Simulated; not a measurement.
`N#[C][GeH]([Cl])[Cl]` + H₂Se → `[Cl][GeH]([Cl])[SeH]` + `C#N` at 400 K and 1 bar (ligand exchange at a Ge–C bond).

Calculated with an electronic-structure code (gas phase, PBE0-D4/def2-TZVP geometries, no zero-point term in ΔE). CCSD(T)/CBS is the MP2 limit (def2-TZVPP, def2-QZVPP) plus CCSD(T) − MP2 in def2-TZVPP, frozen cores. This one scheme is used for every species. For Ge, Se outer-core shells are correlated without core-valence functions, which leaves a few kJ/mol of doubt a bond. Scalar relativity is left out up to krypton. Each species was taken in one conformer, which may not be the lowest.

```csv
species,CCSD(T)/CBS energy (Eh),H − E (kJ/mol),S (J/(mol·K))
`N#[C][GeH]([Cl])[Cl]`,-3089.08561,80.4,382.5
H₂Se,-2401.89790,49.4,229.5
`[Cl][GeH]([Cl])[SeH]`,-5397.68334,80.8,396.5
`C#N`,-93.32098,56.1,211.9
```

H − E and S are ideal-gas, rigid-rotor, harmonic terms from PBE0-D4/def2-TZVP, for one conformer and one mirror image of each species. 1 Eh = 2625.50 kJ/mol, R = 8.31446 J/(mol·K).

Question: By hand: ΔE, ΔH, ΔS and ΔG.

Answer: ΔE = (-5397.68334) + (-93.32098) − (-3089.08561) − (-2401.89790) = -0.02081 Eh = -54.6 kJ/mol. Δ(H − E) = 80.8 + 56.1 − 80.4 − 49.4 = 7.1, so ΔH = -47.5 kJ/mol. ΔS = 396.5 + 211.9 − 382.5 − 229.5 = -3.6 J/(mol·K). ΔG = -47.5 − 400 × (-3.6)/1000 = -46.1 kJ/mol.

Question: By hand: the equilibrium constant, and the temperature at which ΔG would vanish if ΔH and ΔS stayed fixed.

Answer: log₁₀ K = −ΔG/(RT ln 10) = 6.0. ΔG = 0 at ΔH/ΔS = 13194 K, far beyond where these terms or the molecules hold.

The number of gas molecules stays the same, so ΔS is small and ΔH decides. A doubt of 5 kJ/mol in ΔE shifts log₁₀ K by 0.7 here. Other conformers and mirror images would add mixing entropy, several J/(mol·K) or more a flexible species. These are equilibria of isolated gas molecules and say nothing of rates. Largest T1 diagnostic: 0.014 (customary marks: 0.02 for closed shells, 0.045 for open ones).

Wall-clock times of runs on species here (3 to 6 atoms): PBE0-D4/def2-TZVPP single point (4 runs), 0.3 to 3.7 s each on 2 to 4 threads; PBE0-D4/def2-TZVP relaxation (4 runs), 1.3 to 30 s each on 2 to 4 threads; MP2/def2-QZVPP single point (2 runs), 6 to 20 s each on 4 threads; PBE0-D4/def2-TZVP vibrational analysis (4 runs), 3.6 s to 2.1 min each on 2 to 4 threads. They ran on AMD EPYC 7R13 or AMD EPYC 9R45 (where recorded). Some hosts were shared, so the times are rough. The program was a development build.
